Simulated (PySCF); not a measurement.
Choosing a molecule for a target property.

Each SMILES stands for a single optimised conformer of the isolated species, non-relativistic unless stated. Electronic properties by PySCF.

Dipoles, sizes and rotational constants follow the conformer. The torsions of the flexible species, by atom-mapped SMILES:
- `[CH2:1]=[N:2][CH2:3][Si:4]([SiH3:5])([SiH3:6])[CH2:7][F:8]`: C1–N2–C3–Si4 108°, N2–C3–Si4–Si5 173°, C3–Si4–C7–F8 -175°
- `[O:1]=[CH:2][CH2:3][O:4][Si@@H:5]([SiH3:6])[SiH2:7][SiH3:8]`: O1–C2–C3–O4 8°, C2–C3–O4–Si5 -66°, C3–O4–Si5–Si6 19°, O4–Si5–Si7–Si8 -5°
- `[N:1]#[C:2][CH2:3][Si@@H:4]([F:5])[SiH2:6][SiH2:7][SiH3:8]`: C2–C3–Si4–F5 -82°, C3–Si4–Si6–Si7 -68°, Si4–Si6–Si7–Si8 -144°
- `[CH3:1][CH:2]([CH3:3])[c:4]1[cH:5][n:6][n:7][n:8][c:9]1[Cl:10]`: C1–C2–C4–C5 93°
- `[H]/[N:1]=[CH:2]/[c:3]1[n:4][c:5]([F:6])[n:7][o:8]1`: N1–C2–C3–N4 180°
- `[CH3:1][CH2:2][SH:3]`: H–S3–C2–C1 -60°
- `[CH3:1][CH2:2][O:3][C@H:4]([CH3:5])[C:6]([F:7])([F:8])[C:9]([F:10])([F:11])[F:12]`: C1–C2–O3–C4 -175°, C2–O3–C4–C5 -83°, O3–C4–C6–F7 77°, C4–C6–C9–F10 -41°

Question: Wanted: HOMO energy below -8.2 eV (PBE0/pcSseg-1) and HOMO–LUMO gap below 6.5 eV (PBE0/pcSseg-1), at GFN2-xTB geometries. Which candidate meets both?
A. `C([Si@@H](F)[SiH2][SiH2][SiH3])C#N` (C2H10FNSi4)
B. `CCO[C@H](C)C(F)(F)C(F)(F)F` (C6H9F5O)
C. `CCS` (C2H6S)
D. `o1c(nc(n1)F)/C=N/[H]` (C3H2FN3O)
E. `C=NC[Si]([SiH3])([SiH3])CF` (C3H12FNSi3)
F. `CC(C)c1cnnnc1Cl` (C6H8ClN3)
G. `O=CCO[Si@@H]([SiH3])[SiH2][SiH3]` (C2H12O2Si4)

Answer: D. Computed values:
```csv
species,HOMO energy,HOMO–LUMO gap
o1c(nc(n1)F)/C=N/[H] (C3H2FN3O),-8.64 eV,6.05 eV
C([Si@@H](F)[SiH2][SiH2][SiH3])C#N (C2H10FNSi4),-8.34 eV,6.89 eV
CCO[C@H](C)C(F)(F)C(F)(F)F (C6H9F5O),-8.02 eV,9.24 eV
O=CCO[Si@@H]([SiH3])[SiH2][SiH3] (C2H12O2Si4),-7.59 eV,6.31 eV
C=NC[Si]([SiH3])([SiH3])CF (C3H12FNSi3),-7.48 eV,6.65 eV
CC(C)c1cnnnc1Cl (C6H8ClN3),-7.32 eV,5.36 eV
CCS (C2H6S),-6.76 eV,7.43 eV
```

Question: Wanted: smallest rotational constant between 0.5 GHz and 3 GHz (GFN2-xTB) and dipole moment below 2.6 D (PBE0/pcSseg-1), at GFN2-xTB geometries. Which candidate meets both?
A. `N#CC[Si@@H](F)[SiH2][SiH2][SiH3]` (C2H10FNSi4)
B. `CCS` (C2H6S)
C. `[H]/N=C/c1nc(F)no1` (C3H2FN3O)
D. `O=CCO[Si@@H]([SiH3])[SiH2][SiH3]` (C2H12O2Si4)
E. `C=NC[Si]([SiH3])([SiH3])CF` (C3H12FNSi3)

Answer: E. Computed values:
| species | smallest rotational constant | dipole moment |
| --- | --- | --- |
| N#CC[Si@@H](F)[SiH2][SiH2][SiH3] (C2H10FNSi4) | 0.428 GHz | 3.26 D |
| O=CCO[Si@@H]([SiH3])[SiH2][SiH3] (C2H12O2Si4) | 0.527 GHz | 2.85 D |
| C=NC[Si]([SiH3])([SiH3])CF (C3H12FNSi3) | 0.711 GHz | 2.45 D |
| [H]/N=C/c1nc(F)no1 (C3H2FN3O) | 1.150 GHz | 3.47 D |
| CCS (C2H6S) | 4.903 GHz | 1.82 D |

Time and hardware: 7 timed runs behind this (PBE0/pcSseg-1 NMR shielding; inputs of 9 to 21 atoms) needed 4 s to 2.4 min of wall time each (median 89 s), on one thread of various AMD EPYC, Arm Neoverse and Intel Xeon processors (where recorded). Some hosts were shared with other jobs, which can slow a run.
